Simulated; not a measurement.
CH6BGeNO can be A, `[CH3][Ge]1([NH2])[BH][O]1`, or B, `OC1N[B]1[GeH3]`.

Calculated with an electronic-structure code (gas phase, PBE0-D4/def2-TZVP geometries, no zero-point term in ΔE). CCSD(T)/CBS adds triple-zeta CCSD(T) − MP2 to the extrapolated MP2 energy (def2 sets, frozen cores). DFT in def2-TZVPP. B3LYP here is the variant with VWN-RPA as its local correlation; programs differ in this. For Ge outer-core shells are correlated without core-valence functions, which leaves a few kJ/mol of doubt a bond. Scalar relativity is left out up to krypton. One conformer a species, not always the lowest.

A:

Z-matrix (Å, degrees):
```
C
Ge 1 1.946
H 1 1.091 2 109.9
H 1 1.089 2 109.8 3 120.2
H 1 1.091 2 109.7 3 -119.9
N 2 1.812 1 105.5 3 71.8
B 2 2.040 1 122.8 3 -143.3
O 2 2.104 1 100.3 3 -173.9
H 6 1.007 2 119.6 1 173.8
H 6 1.008 2 119.9 1 28.9
H 7 1.193 2 145.3 1 122.8
```

B:

Z-matrix (Å, degrees):
```
C
N 1 1.445
B 1 1.565 2 53.2
O 1 1.395 2 118.3 3 113.9
H 1 1.087 2 116.2 3 -114.4
H 2 1.006 1 136.8 3 -178.6
Ge 3 2.037 1 155.3 2 173.3
H 4 0.960 1 109.4 2 -72.4
H 7 1.538 3 112.5 1 -173.2
H 7 1.538 3 110.3 1 65.6
H 7 1.539 3 109.9 1 -52.8
```

Problem. Which is lower in electronic energy at CCSD(T)/CBS, and by how much? (An estimate is asked.)

Solution. The calculation gave: A, by 227.8 kJ/mol.

Problem. Give E(B) − E(A) in kJ/mol with r2SCAN-D4, CCSD/def2-TZVPP, ωB97M-V, B3LYP, PBE-D4, PBE0-D4, HF/def2-TZVPP. (An estimate is asked.)

Solution. The calculation gave: r2SCAN-D4 223.9, CCSD/def2-TZVPP 217.7, ωB97M-V 217.2, B3LYP 222.0, PBE-D4 214.1, PBE0-D4 204.3, HF/def2-TZVPP 203.4. None reverses the order clearly.

Largest T1 diagnostic: 0.015.

From PBE to PBE0 (25 % exact exchange), in def2-TZVPP and without D4, E(B) − E(A) moves by −9.6 kJ/mol. In def2-TZVPP, CCSD(T) changes the Hartree–Fock value by +20.6 kJ/mol (the triples alone add +6.4 kJ/mol) and MP2 changes it by +33.8 kJ/mol.

Wall times of runs on species here (11 atoms): PBE-D4/def2-TZVPP single point (2 runs), 2.4 to 2.9 s each; PBE0-D4/def2-TZVPP single point (2 runs), 2.8 to 3.6 s each; r2SCAN-D4/def2-TZVPP single point (2 runs), 4.4 to 5.5 s each; wB97M-V/def2-TZVPP single point (2 runs), 11 to 14 s each; PBE0-D4/def2-TZVP relaxation (2 runs), 42 to 65 s each; CCSD(T)/def2-TZVPP single point (2 runs), 3.7 to 4.6 min each. They ran on 4 threads of Arm Neoverse V1 or Arm Neoverse V2. The hosts were shared, and the program was a development build.
